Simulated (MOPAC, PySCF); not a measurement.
[Zr(OCH3)3(SH)], neutral singlet in the gas phase. 

Cartesian coordinates (Å):
```xyz
18

Zr    -0.1220    -0.1699    -0.4004
O     -1.9511     0.4196    -0.2319
C     -3.2032     1.0247    -0.1205
H     -3.2443     1.7093     0.7571
H     -3.9970     0.2556     0.0104
H     -3.4485     1.6160    -1.0319
O      0.9837     0.4310     1.0663
C      1.7459     0.8917     2.1374
H      1.1526     1.5680     2.7941
H      2.6389     1.4562     1.7841
H      2.1051     0.0427     2.7624
O      0.6847     0.3935    -2.0638
C      1.2331     0.8308    -3.2672
H      0.5145     1.4689    -3.8306
H      1.5008    -0.0329    -3.9178
H      2.1583     1.4278    -3.0961
S     -0.2521    -2.6634    -0.3587
H      1.1015    -2.7850    -0.4901
```
Charge 0, multiplicity 1.

All levels are single points at this geometry (PBE-D3(BJ)/def2-SVP); Pople sets use spherical d functions. Orbital energies aren't observables, and empty levels follow the basis.

```
level                                   HOMO (eV)  LUMO (eV)  gap (eV)  dipole (D)  vertical IE, Delta-SCF (eV)
--------------------------------------  ---------  ---------  --------  ----------  ---------------------------
B3LYP-D3(BJ)/def2-TZVP in PySCF             -6.59      -0.67      5.92        3.32                            –
TPSSh-D3(BJ)/def2-TZVP in PySCF             -6.18      -0.84      5.34        3.43                            –
B3LYP/6-31G* (LANL2DZ on Zr) in PySCF       -6.43      -0.73      5.70        3.93                         8.57
M06-2X/6-31G* (LANL2DZ on Zr) in PySCF      -7.91       0.12      8.03        3.93                            –
SVWN5/6-31G* (LANL2DZ on Zr) in PySCF       -5.55      -1.42      4.13        3.97                            –
PM6 in MOPAC                                -7.93       0.45      8.38        5.42                            –
```
